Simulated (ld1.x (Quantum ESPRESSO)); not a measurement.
**Np, PAW: configuration errors across variants**

```json
{
 "Element": "neptunium (Np)",
 "Generator": "ld1.x (Quantum ESPRESSO) 7.5",
 "Type": "PAW",
 "Functional": "LDA (PZ)",
 "Relativity": "non-relativistic",
 "Frozen core": "[Xe] 4f14 5d10",
 "Valence charge": "15",
 "Reference configuration": "5f4 6s2 6p6 6d1 7s2 7p0",
 "Partial waves": "6s (bound): rcut 3.00, rcutus 3.45 bohr; 7s (bound): rcut 3.00, rcutus 3.45 bohr; 6p (bound): rcut 2.50, rcutus 2.85 bohr; 7p (bound, empty): rcut 2.50, rcutus 2.85 bohr; 6d (bound): rcut 2.30, rcutus 3.20 bohr; 6d channel at 0.1 Ry: rcut 2.30, rcutus 3.20 bohr; 5f (bound): rcut 1.90, rcutus 2.00 bohr; 5f channel at 0.8 Ry: rcut 1.90, rcutus 2.00 bohr",
 "Local potential": "all-electron potential smoothed inside 1.70 bohr (lloc = -1)",
 "Core correction": "a·sin(br)/r model core, default radius (core density twice the valence density)",
 "Augmentation charge": "BESSEL, radius 2.10 bohr"
}
```

All-electron excitation energies from the reference (eV): (1) 5f4 6s2 6p6 6d1 7s1 7p0 5.853; (2) 5f4 6s2 6p6 6d1 7s0 7p0 16.472; (3) 5f4 6s2 6p6 6d0 7s0 7p0 35.956.

3 further variants failed, have other tests or too few solved ones, and are left out.

Errors AE − PS in meV (a dash: test not solved or not reliable):

```csv
change,(1),(2),(3),bound ghosts
base,-1.4,+0.7,+1.1,not determined (overlap not positive)
core correction a·sin(br)/r model core inside 1.40 bohr,-1.6,+0.4,-0.3,not determined (overlap not positive)
"augmentation PSQ, inside the norm-conserving radii",-0.8,+9.0,+30,not determined (overlap not positive)
"waves 6s (bound): rcut 2.50, rcutus 2.66 bohr; 7s (bound): rcut 2.50, rcutus 2.66 bohr",-0.1,+1.2,+12,not determined (overlap not positive)
"waves 6p (bound): rcut 2.50, rcutus 3.40 bohr; 7p (bound): rcut 2.50, rcutus 3.40 bohr",–,–,–,not determined (overlap not positive)
"waves 6d (bound): rcut 2.30, rcutus 2.88 bohr; 6d channel at 0.1 Ry: rcut 2.30, rcutus 2.88 bohr",-1.5,+0.5,+4.6,not determined (overlap not positive)
local potential all-electron potential smoothed inside 2.74 bohr (lloc = -1),–,–,–,not determined (overlap not positive)
```

(1) Give the same row for: wave 6d channel at 0.1 Ry: rcut 2.30, rcutus 3.20 bohr becomes 6d channel at 0.03 Ry: rcut 2.30, rcutus 3.20 bohr.

Results:

(1) -1.4, +0.6, +1.1; bound ghosts: not determined (overlap not positive).

Time and hardware: 8 timed runs behind this needed 1.4 to 3.2 s of wall time each (median 2.1 s), on one thread (processor not recorded).
